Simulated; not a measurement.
Consider the formal exchange of groups at the Se–Ge bond: `C[O][Ge]([F])([Cl])[SeH]` + `CS[SiH3]` → `CS[SiH2][SeH]` + `C[O][GeH]([F])[Cl]`.

Calculated with an electronic-structure code (gas phase, PBE0-D4/def2-TZVP geometries, no zero-point term in ΔE). CCSD(T)/CBS adds triple-zeta CCSD(T) − MP2 to the extrapolated MP2 energy (def2 sets, frozen cores). DFT in def2-TZVPP. B3LYP here is the variant with VWN-RPA as its local correlation; programs differ in this. For Ge, Se outer-core shells are correlated without core-valence functions, which leaves a few kJ/mol of doubt a bond. Scalar relativity is left out up to krypton. Each species was taken in one conformer, which may not be the lowest.

`C[O][Ge]([F])([Cl])[SeH]`:

```xyz
10

C    -0.588   -1.408   -0.727
O    -0.143   -0.060   -0.776
Ge    0.531    0.684    0.653
F    -0.628    0.445    1.915
Cl    2.279   -0.327    1.333
Se    0.976    2.915    0.262
H     0.236   -2.094   -0.507
H    -1.376   -1.544    0.020
H    -0.989   -1.648   -1.713
H    -0.299    3.038   -0.460
```

`CS[SiH3]`:

```xyz
9

C     0.615    1.047    0.920
S     0.234   -0.721    1.081
Si   -0.592   -1.065   -0.846
H     1.334    1.223    0.119
H     1.057    1.361    1.865
H    -0.289    1.629    0.743
H    -0.966   -2.500   -0.891
H     0.397   -0.760   -1.915
H    -1.791   -0.215   -1.075
```

`CS[SiH2][SeH]`:

Cartesian coordinates in Å:
```
C -0.509 1.487 0.738
S -1.185 0.805 -0.802
Si -0.213 -1.075 -0.835
Se 2.066 -0.858 -0.859
H -0.846 2.521 0.798
H -0.881 0.938 1.603
H 0.580 1.464 0.718
H -0.533 -1.903 0.355
H -0.694 -1.722 -2.079
H 2.215 -1.656 0.363
```

`C[O][GeH]([F])[Cl]`:

Cartesian coordinates in Å:
```
C 1.095 -0.920 -0.021
O 0.648 0.350 -0.456
Ge -0.895 0.992 0.047
F -1.179 2.289 -1.040
Cl -2.424 -0.463 -0.262
H 1.256 -0.947 1.063
H 0.391 -1.713 -0.294
H 2.048 -1.113 -0.515
H -0.940 1.524 1.477
```

(1) Is it downhill or uphill in electronic energy at CCSD(T)/CBS, and by how much? (Best estimate.)

(2) What do these levels give: B3LYP-D4, ωB97M-V, PBE, r2SCAN, B3LYP, HF/def2-TZVPP? (Best estimate.)

Largest T1 diagnostic among the species: 0.012.

Answers

(1) Computed: Downhill: ΔE = -0.04 eV.

(2) The calculation gave: B3LYP-D4 0.01, ωB97M-V -0.02, PBE -0.03, r2SCAN -0.02, B3LYP 0.01, HF/def2-TZVPP 0.00 eV.

Wall times of runs on species here (9 to 10 atoms): PBE0-D4/def2-TZVPP single point (4 runs), 1.2 to 4.5 s each on 2 to 4 threads, plus one NVIDIA H100 GPU for one of the runs; B97M-V/def2-TZVPP single point (2 runs), 4.4 to 11 s each on 4 threads; PBE0-D4/def2-TZVP relaxation (3 runs), 6.5 to 89 s each on 2 to 4 threads, plus one NVIDIA H100 GPU for one of the runs; CCSD(T)/def2-TZVPP single point (4 runs), 13 s to 4.2 min each on 2 to 4 threads, plus one NVIDIA H100 GPU for one of the runs. They ran on various AMD EPYC and Arm Neoverse processors. The hosts and some GPUs were shared, and the program was a development build.
